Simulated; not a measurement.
The numbers below are computed, except where a source is named.
Valence configurations of No II (all share [Rn]). Code: a radial shooting solver on a logarithmic mesh with Libxc functionals. Model: scalar-relativistic Kohn-Sham, r2SCAN, spin-unpolarised, spherical densities, finite nucleus; meta-GGA in the generalised Kohn-Sham scheme; Fermi nuclear charge, rms radius 5.9 fm (estimated from 0.836 A^(1/3) + 0.57 fm). Energies are relative to 5f14 7s1; eigenvalues in eV.

5f14 7s1: E (eV) 0.000; e(5f) -13.008; e(7s) -9.570
5f14 7s0.5 7p0.5: E (eV) 2.266; e(5f) -13.982; e(7p) -5.530; e(7s) -10.000
5f14 6d1: E (eV) 3.721; e(5f) -12.201; e(6d) -5.310
5f14 7p1: E (eV) 4.502; e(5f) -14.911; e(7p) -5.982
5f13 7s2: E (eV) 5.758; e(5f) -19.468; e(7s) -11.389
5f13 6d1 7s1: E (eV) 9.137; e(5f) -18.163; e(6d) -7.271; e(7s) -10.585
5f13 7s1 7p1: E (eV) 11.303; e(5f) -21.349; e(7p) -6.792; e(7s) -12.237
5f13 6d0.5 7s0.5 7p1: E (eV) 12.753; e(5f) -20.644; e(6d) -8.926; e(7p) -6.588; e(7s) -11.827
5f13 7p2: E (eV) 16.758; e(5f) -23.093; e(7p) -7.527
5f12 7s2 7p1: E (eV) 23.019; e(5f) -28.184; e(7p) -7.457; e(7s) -13.918

NIST lists [Rn] 5f14 7s1 as the ground configuration; this level of theory agrees among the configurations tried. The energies are those of spherical spin-averaged densities, not of single terms.

Time and hardware: 10 timed runs behind this took 0.12 to 0.17 s of wall time each (median 0.14 s), on one thread (processor not recorded).
